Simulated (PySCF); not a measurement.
Someone meant to run BHANDHLYP/cc-pVDZ (PySCF) on F₂Ge, charge -1, doublet, geometry from GFN2-xTB (a state made from the parent by changing its charge; the spin is typed, not shown lowest) (when run as intended, its highest filled SCF level lies above zero, so its values depend strongly on the basis, on diffuse functions most of all).

The PySCF input:
```python
from pyscf import gto, scf, dft

mol = gto.Mole()
mol.atom = '''
    Ge    0.043211   -0.029293    0.400742
    F     0.815263    1.593295   -0.695966
    F    -0.968903   -1.489144   -0.728895
'''
mol.basis = 'cc-pvdz'
mol.charge = -1
mol.spin = 1
mol.verbose = 4
mol.build()

mf = dft.UKS(mol)
mf.xc = '50*HF + 0.5*B88, LYP'
mf.kernel()
```

The log (banner, timings and long lists left out):

```
cycle= 8 E= -7497.70419278616  delta_E= -0.0683  |g|= 0.585  |ddm|= 0.144
cycle= 9 E= -7497.75771455054  delta_E= -0.0535  |g|= 0.367  |ddm|= 0.176
cycle= 10 E= -7497.77201464764  delta_E= -0.0143  |g|= 0.34  |ddm|= 0.0697
cycle= 11 E= -7497.78113704979  delta_E= -0.00912  |g|= 0.343  |ddm|= 0.0451
cycle= 12 E= -7497.71167582048  delta_E= 0.0695  |g|= 0.297  |ddm|= 0.34
cycle= 13 E= -7497.67283214034  delta_E= 0.0388  |g|= 0.286  |ddm|= 0.249
cycle= 14 E= -7497.68390960856  delta_E= -0.0111  |g|= 0.291  |ddm|= 0.0795
cycle= 15 E= -7497.57817734145  delta_E= 0.106  |g|= 0.508  |ddm|= 0.788
cycle= 16 E= -7497.64828901645  delta_E= -0.0701  |g|= 0.374  |ddm|= 0.556
cycle= 17 E= -7497.63895694164  delta_E= 0.00933  |g|= 0.369  |ddm|= 0.0803
cycle= 18 E= -7497.63824355302  delta_E= 0.000713  |g|= 0.369  |ddm|= 0.00769
cycle= 19 E= -7497.65601264758  delta_E= -0.0178  |g|= 0.364  |ddm|= 0.144
cycle= 20 E= -7497.635975185  delta_E= 0.02  |g|= 0.394  |ddm|= 0.152
cycle= 21 E= -7497.64419249086  delta_E= -0.00822  |g|= 0.337  |ddm|= 0.049
cycle= 22 E= -7497.65649342343  delta_E= -0.0123  |g|= 0.295  |ddm|= 0.0869
cycle= 23 E= -7497.64742847961  delta_E= 0.00906  |g|= 0.307  |ddm|= 0.0697
cycle= 24 E= -7497.73549809598  delta_E= -0.0881  |g|= 0.324  |ddm|= 0.576
cycle= 25 E= -7497.61988199356  delta_E= 0.116  |g|= 0.467  |ddm|= 0.742
cycle= 26 E= -7497.62802759849  delta_E= -0.00815  |g|= 0.463  |ddm|= 0.0699
cycle= 27 E= -7497.59686878417  delta_E= 0.0312  |g|= 0.502  |ddm|= 0.265
cycle= 28 E= -7497.6191030865  delta_E= -0.0222  |g|= 0.454  |ddm|= 0.18
cycle= 29 E= -7497.61635901502  delta_E= 0.00274  |g|= 0.474  |ddm|= 0.0243
cycle= 30 E= -7497.61440583763  delta_E= 0.00195  |g|= 0.457  |ddm|= 0.0281
cycle= 31 E= -7497.62372247239  delta_E= -0.00932  |g|= 0.414  |ddm|= 0.0696
cycle= 32 E= -7497.81765373316  delta_E= -0.194  |g|= 0.792  |ddm|= 1.22
cycle= 33 E= -7497.62723901838  delta_E= 0.19  |g|= 0.755  |ddm|= 0.96
cycle= 34 E= -7497.65386886251  delta_E= -0.0266  |g|= 0.576  |ddm|= 0.0871
cycle= 35 E= -7497.64765903962  delta_E= 0.00621  |g|= 0.477  |ddm|= 0.131
cycle= 36 E= -7497.66064742886  delta_E= -0.013  |g|= 0.373  |ddm|= 0.0867
cycle= 37 E= -7497.65751997749  delta_E= 0.00313  |g|= 0.584  |ddm|= 0.107
cycle= 38 E= -7497.66451401575  delta_E= -0.00699  |g|= 0.382  |ddm|= 0.0766
cycle= 39 E= -7497.65295405352  delta_E= 0.0116  |g|= 0.226  |ddm|= 0.143
cycle= 40 E= -7497.65507110524  delta_E= -0.00212  |g|= 0.193  |ddm|= 0.0202
cycle= 41 E= -7497.68397777161  delta_E= -0.0289  |g|= 0.215  |ddm|= 0.219
cycle= 42 E= -7497.61526755127  delta_E= 0.0687  |g|= 0.248  |ddm|= 0.547
cycle= 43 E= -7497.67113569545  delta_E= -0.0559  |g|= 0.331  |ddm|= 0.49
cycle= 44 E= -7497.64622287388  delta_E= 0.0249  |g|= 0.274  |ddm|= 0.216
cycle= 45 E= -7497.6526019144  delta_E= -0.00638  |g|= 0.273  |ddm|= 0.0562
cycle= 46 E= -7497.65366100688  delta_E= -0.00106  |g|= 0.291  |ddm|= 0.0245
cycle= 47 E= -7497.63527206439  delta_E= 0.0184  |g|= 0.304  |ddm|= 0.145
cycle= 48 E= -7497.6661776614  delta_E= -0.0309  |g|= 0.333  |ddm|= 0.262
cycle= 49 E= -7497.58434401191  delta_E= 0.0818  |g|= 0.375  |ddm|= 0.697
cycle= 50 E= -7497.72134860903  delta_E= -0.137  |g|= 0.418  |ddm|= 1.06
SCF not converged.
SCF energy = -7497.72134860903 after 50 cycles  <S^2> = 0.92285892  2S+1 = 2.1659722
```

**Question.** Find the mistake and give the fix.

**Answer.** Exact exchange was typed in per cent. The run doesn't converge: `SCF not converged.`. Mend: '0.5*HF + 0.5*B88, LYP'.
```diff
 mf = dft.UKS(mol)
-mf.xc = '50*HF + 0.5*B88, LYP'
+mf.xc = 'bhandhlyp'
 mf.kernel()
```
The mended run converges to -2276.61661 Eh.
